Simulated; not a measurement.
At2+, 83 electrons, occupied as [Hg] 6p3 (the NIST ground configuration). All-electron calculation, Dirac Kohn-Sham, BLYP, spin-unpolarised, spherical densities, finite nucleus; open shells are shared between the two j in proportion to 2j + 1; Fermi nuclear charge, rms radius 5.5391 fm. Program: a radial shooting solver on a logarithmic mesh with Libxc functionals.

Radial electron density D(r) = 4 pi r^2 rho(r):

r (bohr),D(r) (e/bohr)
0.002658,53.35
0.003603,73.22
0.004883,94.98
0.006564,114.0
0.008897,125.6
0.01206,124.9
0.01621,115.9
0.02197,112.6
0.02954,129.1
0.04003,155.7
0.05425,156.9
0.07294,133.0
0.09886,135.5
0.134,153.2
0.1801,117.4
0.2441,89.53
0.3309,105.4
0.4448,76.11
0.6029,37.67
0.817,28.36
1.098,18.28
1.489,8.482
2.018,4.106
2.713,1.711
3.676,0.3912
4.982,0.03766
6.699,0.001206

D(r) has 4 maxima, at r = 0.0102, 0.0470, 0.131, 0.331 bohr, and minima at 0.0203, 0.0836, 0.236 bohr, inside which lie 2.05, 11.00, 30.11 electrons.

Cost: the calculation behind this took 0.15 s of wall time on one thread (processor not recorded).
